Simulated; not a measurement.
Np+, configuration [Rn] 5f3 6d1 7s2 (not the ground configuration).

Calculated with a radial shooting solver on a logarithmic mesh with Libxc functionals: Dirac Kohn-Sham, BLYP, spin-unpolarised, spherical densities, point nucleus; open shells fill j = l - 1/2 first.

Energy parts (hartree):
total: -28880.4911
kinetic: 35667.7695
electron-nucleus: -74767.2181
Hartree: 10708.2168
exchange-correlation: -489.2593

Orbitals (lengths in bohr, moments of r in powers of bohr; r(90%) holds 90 % of the orbital's charge):
| orbital | occ. | eigenvalue (hartree) | r(90%) |
|---|---|---|---|
| 1s1/2 | 2 | -4371.703 | 0.0249 |
| 2s1/2 | 2 | -820.1574 | 0.0880 |
| 2p1/2 | 2 | -790.9185 | 0.0762 |
| 2p3/2 | 4 | -642.3383 | 0.0899 |
| 3s1/2 | 2 | -208.1059 | 0.214 |
| 3p1/2 | 2 | -194.8638 | 0.206 |
| 3p3/2 | 4 | -160.5298 | 0.232 |
| 3d3/2 | 4 | -139.7400 | 0.207 |
| 3d5/2 | 6 | -132.8211 | 0.214 |
| 4s1/2 | 2 | -53.71369 | 0.450 |
| 4p1/2 | 2 | -47.73869 | 0.453 |
| 4p3/2 | 4 | -38.73671 | 0.505 |
| 4d3/2 | 4 | -29.27586 | 0.512 |
| 4d5/2 | 6 | -27.62726 | 0.527 |
| 4f5/2 | 6 | -15.18774 | 0.534 |
| 4f7/2 | 8 | -14.75406 | 0.542 |
| 5s1/2 | 2 | -12.35667 | 0.921 |
| 5p1/2 | 2 | -10.01946 | 0.965 |
| 5p3/2 | 4 | -7.85425 | 1.08 |
| 5d3/2 | 4 | -4.43981 | 1.23 |
| 5d5/2 | 6 | -4.11663 | 1.27 |
| 6s1/2 | 2 | -2.19971 | 2.02 |
| 6p1/2 | 2 | -1.50595 | 2.27 |
| 6p3/2 | 4 | -1.13242 | 2.60 |
| 5f5/2 | 3 | -0.55382 | 2.09 |
| 5f7/2 | 0 | -0.51513 | 2.15 |
| 7s1/2 | 2 | -0.38520 | 5.08 |
| 6d3/2 | 1 | -0.36852 | 3.99 |
| 6d5/2 | 0 | -0.34084 | 4.19 |

The highest occupied level is 6d3/2 at -10.028 eV. The configuration is held as typed, so some empty levels lie below it. Summed over all electrons, <r^2> = 84.96 bohr^2, which gives a Langevin (diamagnetic) susceptibility term of -67.3 x 10^-6 cm^3/mol. The density falls to 0.001 e/bohr^3 at r = 4.95 bohr.

The calculation behind this needed 0.38 s of wall time on one thread (processor not recorded).
